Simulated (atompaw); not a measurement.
## Plane-wave convergence, PAW (atompaw) potential for Th (Z = 90)

| Property | Result |
| --- | --- |
| Element | thorium |
| Generator | atompaw 4.2.0.5 |
| Type | PAW |
| Functional | PBE |
| Relativity | scalar-relativistic |
| Frozen core | [Xe] 4f14 5d10 |
| Valence charge | 12 |
| Reference configuration | 5f0 6s2 6p6 6d2 7s0 7p0 (charge +2) |
| Partial waves | 6s (bound): rc 2.75 bohr; 7s (bound, empty): rc 3.00 bohr; 6p (bound): rc 2.40 bohr; 7p (bound, empty): rc 3.00 bohr; 6d (bound): rc 3.00 bohr; 6d channel at 0.1 Ry: rc 3.00 bohr; 5f (bound, empty): rc 3.00 bohr; 5f channel at 0.35 Ry: rc 2.20 bohr |
| Local potential | bessel scheme, radius 2.80 bohr |
| Core correction | smooth core density matched at 2.95 bohr |
| Augmentation charge | sinc compensation charge, radius 2.50 bohr; PAW radius 3.00 bohr; waves and projectors: custom polynom2 7 10 vanderbiltortho |

The pseudo-atom Hamiltonian at the reference potential is diagonalised in spherical Bessel functions j_l(qr) that vanish at 20 bohr, with q² up to the cutoff. All-electron valence levels (Ry): 6s -4.3215, 7s -1.1021, 6p -2.6578, 7p -0.7548, 6d -1.0948, 5f -1.2217.

How do the lowest levels (Ry) of each channel move with the cutoff, and are there ghosts?

| cutoff (Ry) | s #1 | s #2 | s #3 | p #1 | p #2 | p #3 | d #1 | f #1 | Σ f·Δε (mRy) |
| --- | --- | --- | --- | --- | --- | --- | --- | --- | --- |
| 8 | -4.3132 | -1.1011 | -0.4683 | -2.6333 | -0.7514 | -0.3384 | -1.0787 | -1.2025 | 195.7 |
| 10 | -4.3156 | -1.1013 | -0.4685 | -2.6356 | -0.7534 | -0.3394 | -1.0881 | -1.2038 | 158.3 |
| 12 | -4.3161 | -1.1014 | -0.4688 | -2.6445 | -0.7538 | -0.3396 | -1.0919 | -1.2101 | 96.5 |
| 18 | -4.3205 | -1.1019 | -0.4689 | -2.6564 | -0.7544 | -0.3398 | -1.0932 | -1.2191 | 13.7 |
| 21 | -4.3206 | -1.1019 | -0.4690 | -2.6565 | -0.7546 | -0.3398 | -1.0941 | -1.2192 | 11.4 |
| 25 | -4.3207 | -1.1020 | -0.4691 | -2.6570 | -0.7546 | -0.3398 | -1.0943 | -1.2206 | 7.6 |
| 30 | -4.3212 | -1.1020 | -0.4691 | -2.6575 | -0.7547 | -0.3398 | -1.0944 | -1.2211 | 3.1 |
| 35 | -4.3213 | -1.1020 | -0.4692 | -2.6576 | -0.7547 | -0.3398 | -1.0946 | -1.2212 | 2.0 |
| 45 | -4.3214 | -1.1020 | -0.4692 | -2.6577 | -0.7547 | -0.3398 | -1.0947 | -1.2215 | 0.8 |
| 50 | -4.3214 | -1.1020 | -0.4692 | -2.6578 | -0.7547 | -0.3398 | -1.0947 | -1.2215 | 0.5 |
| 55 | -4.3214 | -1.1020 | -0.4692 | -2.6578 | -0.7547 | -0.3399 | -1.0947 | -1.2216 | 0.5 |
| 400 | -4.3215 | -1.1020 | -0.4692 | -2.6578 | -0.7548 | -0.3399 | -1.0948 | -1.2217 | 0.0 |

Result: no extra level below or beside the all-electron valence levels (s, p, d, f tested); 10 mRy is reached at 25 Ry and 1 mRy at 45 Ry.

Cost: the atompaw run behind this took 12 s of wall time on one thread (processor not recorded).
